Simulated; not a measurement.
Reactions of CH6BNO2, SMILES `NCB(O)O`.

Isolated molecules relaxed with PBE0-D4/def2-TZVP; ΔE leaves out vibrations. CBS: MP2 limit from def2 TZ/QZ plus the TZ coupled-cluster correction, frozen cores. This one scheme is used for every species. Functionals use def2-TZVPP. For As, Ge, Se outer-core shells are correlated without core-valence functions, which leaves a few kJ/mol of doubt a bond. Scalar relativity is left out up to krypton. Each species was taken in one conformer, which may not be the lowest.

| reaction | CCSD(T)/CBS(def2) (eV) |
| --- | --- |
| `NCB(O)O` + H₂O → `OCB(O)O` + NH₃ | 0.17 |
| `NCB(O)O` + `CC[SeH]` → `CC[Se]B(O)O` + CH₃NH₂ | -0.45 |
| `NCB(O)O` + H₂ → `NCBO` + H₂O | 1.15 |
| `NCB(O)O` + `C[SeH]` → `C[Se]B(O)O` + CH₃NH₂ | -0.44 |
| `NCB(O)O` + H₂ → `CB(O)O` + NH₃ | ? |
| `NCB(O)O` + `[SiH3][O][GeH3]` → `OB(O)[O][GeH3]` + `NC[SiH3]` | -0.04 |
| `NCB(O)O` + H₂S → `OB(O)S` + CH₃NH₂ | -0.40 |
| `NCB(O)O` + `C[O][GeH2][OH]` → `NCBO` + `C[O][GeH]([OH])[OH]` | ? |
| `NCB(O)O` → `OBNCO` | ? |
| `NCB(O)O` + `C[AsH][SiH3]` → `CB(O)CN` + `O[AsH][SiH3]` | 1.60 |

Question: Fill in the missing values. (Best estimate.)

Answer: the program gave: `NCB(O)O` + H₂ → `CB(O)O` + NH₃: -0.90 eV; `NCB(O)O` + `C[O][GeH2][OH]` → `NCBO` + `C[O][GeH]([OH])[OH]`: +0.78 eV; `NCB(O)O` → `OBNCO`: +0.95 eV.

Largest T1 diagnostic: 0.012, for `O[AsH][SiH3]`.

Wall-clock times of runs on species here (2 to 13 atoms): PBE0-D4/def2-TZVPP single point (23 runs), 0.05 to 6.5 s each on 2 to 4 threads, plus one NVIDIA H100 GPU for one of the runs; PBE0-D4/def2-TZVP vibrational analysis (16 runs), 0.15 s to 3.4 min each on 2 to 4 threads. They ran on various AMD EPYC, Arm Neoverse and Intel Xeon processors (where recorded). Some hosts and some GPUs were shared, and the program was a development build.
